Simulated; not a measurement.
Q: Charge is removed step by step from the 3p (averaged over the sub-levels emptied) level of the gallium ion Ga3+, starting from [Ar] 3d10. Calculated with a radial shooting solver on a logarithmic mesh with Libxc functionals: Dirac Kohn-Sham, PBE, spin-unpolarised, spherical densities, point nucleus. At the starting occupation the eigenvalue is -132.49 eV. Estimate the energy to remove one whole electron from this level, the eigenvalue at the end, and how far E(n) bends from a straight line.

A: Delta-SCF 144.80 eV; final eigenvalue -157.47 eV; the deviation from the straight line is -3.124 eV at 0.5 electron removed, the largest on the grid computed. Slater's transition state (half an electron removed) gives 144.71 eV. Integrating minus the eigenvalue over the occupation (Janak's theorem) gives 144.80 eV. The mean slope of the eigenvalue, de/dn, is 25.0 eV per electron.

Run times: 9 timed runs behind this needed 0.13 to 0.14 s of wall time each (median 0.14 s), on one thread (processor not recorded).
